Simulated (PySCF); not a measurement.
# Property card for `C[C]1C[C@@H]2OCO[C@H]1O2` [radical]

Species: C6H9O3 (doublet state).
Cartesian coordinates in Å at the GFN2-xTB level; atoms count from 1:
```
atom  x, y, z in Å
C1    -1.902    1.079    0.243
C2    -0.870    0.119   -0.184
C3    -0.504   -1.156    0.493
C4     0.836   -1.461   -0.218
O5     1.925   -0.811    0.393
C6     1.766    0.587    0.425
O7     1.256    1.131   -0.761
C8     0.166    0.344   -1.241
O9     0.648   -0.954   -1.516
H10   -1.837    1.993   -0.341
H11   -2.903    0.654    0.120
H12   -1.800    1.328    1.304
H13   -0.388   -1.073    1.577
H14   -1.217   -1.963    0.287
H15    1.106   -2.516   -0.275
H16    2.762    1.012    0.570
H17    1.113    0.868    1.274
H18   -0.165    0.825   -2.162
```

GFN2-xTB geometry:

* Point group of the GFN2-xTB geometry: C1
* Rotational constants A, B, C of the GFN2-xTB geometry: 2.661, 1.768, 1.554 GHz

**UKS B3LYP, pcH-1 on C H O, non-relativistic, mean-field spin-orbit, GIAO (PySCF)**

* Isotropic g value: 2.00257
* Principal g values: 2.00221, 2.00263, 2.00287
* Spin squared ⟨S²⟩: 0.754
* Largest Mulliken spin population: 0.96 on C2
* Largest isotropic hyperfine couplings (means over sets of like nuclei): 1H +117.9 (H14), 13C +99.9 (C2), 1H +73.4 (H10/H11/H12), 1H +65.9 (H13), 13C -32.7 (C1) MHz

Monoisotopic mass (most abundant isotopes): 129.0552 u.

With B = h/(8π²I), that is 505.379 GHz u Å² over I, the principal moments of inertia are 189.9, 285.9 and 325.3 u Å² (most abundant isotopes). g_iso is shifted by about +250 ppm from the free-electron value 2.002319; the principal values span 0.0007. The rotational constants make it an asymmetric top with κ = (2B − A − C)/(A − C) = -0.61, nearer the prolate limit (−1). ⟨S²⟩ is 0.004 above the pure-spin value S(S + 1) = 0.75. At 9.50 GHz, hν = g·μB·B₀ (B₀ the magnetic field) puts the centre of the isotropic spectrum, to first order, at 338.9 mT.

Isolated species at its GFN2-xTB geometry, gas phase. GFN2-xTB frequencies show an imaginary mode (38i cm⁻¹), so this geometry is no minimum at that level. Hyperfine couplings depend on the geometry, which wasn't re-optimised at a DFT level. Couplings of like nuclei are plain means over topologically equivalent atoms, as if these changed places fast (by rotation of a methyl-like group, say); in this geometry the members of some sets differ.

For the EPR job (B3LYP), on one thread, AMD EPYC 7B13 (x86_64), shared host, this took 77 s of wall time (with the writing of density and orbital grids) and 1.0 GiB of memory at its peak.
